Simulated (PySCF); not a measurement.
# A basis-limit estimate, worked out

An elementary step of CH₈FNSi, closed shell (CH₅N ([CH3][NH2]) + SiH₃F ([F][SiH3]) → CH₇NSi ([CH3][NH][SiH3]) + HF; bonds formed: Si1–N7, F2–H6; bonds broken: Si1–F2, H6–N7). “Start” is the structure reached by relaxing down from the saddle towards the reactants; PBE0-D4/def2-TZVP structures. The saddle:

```
12
angstrom
Si -1.2893 0.4580 -0.0762
F -1.0945 -0.8031 1.7094
H -1.1304 1.1780 -1.3914
H -1.1597 1.5338 0.9245
H -2.5455 -0.2996 -0.2320
H -0.1593 -0.9858 0.8986
N 0.2157 -0.6091 -0.1490
C 1.5068 0.0769 -0.2023
H 0.1436 -1.3197 -0.8686
H 1.5887 0.7388 0.6601
H 1.5998 0.6760 -1.1108
H 2.3241 -0.6440 -0.1621
```

Program: PySCF 2.14 with density fitting (its default auxiliary sets; JK sets also for MP2 and CCSD(T)). Basis: def2-TZVPP and def2-QZVPP. Cores are frozen in the correlated methods.

Energies in eV:

| quantity | saddle | start |
| --- | --- | --- |
| Hartree–Fock, triple zeta (X = 3) | -13209.02073 | -13210.72423 |
| Hartree–Fock, quadruple zeta (X = 4) | -13209.52831 | -13211.24110 |
| MP2 correlation, X = 3 | -22.14627 | -21.66966 |
| MP2 correlation, X = 4 | -23.81496 | -23.31262 |
| CCSD(T) correlation, X = 3 | -24.09654 | -23.67403 |

(1) Work out the barrier at the basis limit: extrapolate Hartree–Fock as E(X) = E∞ + A exp(−7.88 √X) and the MP2 correlation as E(X) = E∞ + B X^−2.97 (the exponents that Neese and Valeev fitted for def2-TZVPP and QZVPP), then add CCSD(T) − MP2 in triple zeta.

The T1 diagnostic stays at or below 0.012.

Answers

(1) Each step is linear, so take the differences first (saddle − start): Hartree–Fock 1.70350 (X = 3) and 1.71279 (X = 4); MP2 correlation -0.47661 and -0.50234; CCSD(T) correlation -0.42251.
Two points give E∞ = E(4) + w [E(4) − E(3)], with w = 1/(exp(7.88 (2 − √3)) − 1) = 0.1377 for Hartree–Fock and w = 1/((4/3)^2.97 − 1) = 0.7407 for the correlation.
Hartree–Fock: 1.71279 + 0.1377 × 0.00929 = 1.7141 eV.
MP2 correlation: -0.50234 + 0.7407 × (-0.02573) = -0.5214 eV.
CCSD(T) − MP2: -0.42251 − (-0.47661) = 0.0541 eV.
Sum: 1.7141 + (-0.5214) + 0.0541 = 1.2468 eV, or 28.75 kcal/mol. Plain CCSD(T) in triple zeta gives 1.2810 eV, so the larger basis shifts the result by -0.0342 eV.

The step is the kind of exchange with an N–H group that builds nitride films in atomic layer and chemical vapour deposition.

Labels in which every atom is bracketed show which atoms are joined, not bond orders.

For scale, one of the runs: CCSD(T)/def2-TZVPP, 247 basis functions, launched by `OMP_NUM_THREADS=4 python run.py`. Hardware: 4 CPU threads of an Arm Neoverse V1, shared host. Wall time 20 min; peak host memory 5.4 GiB.
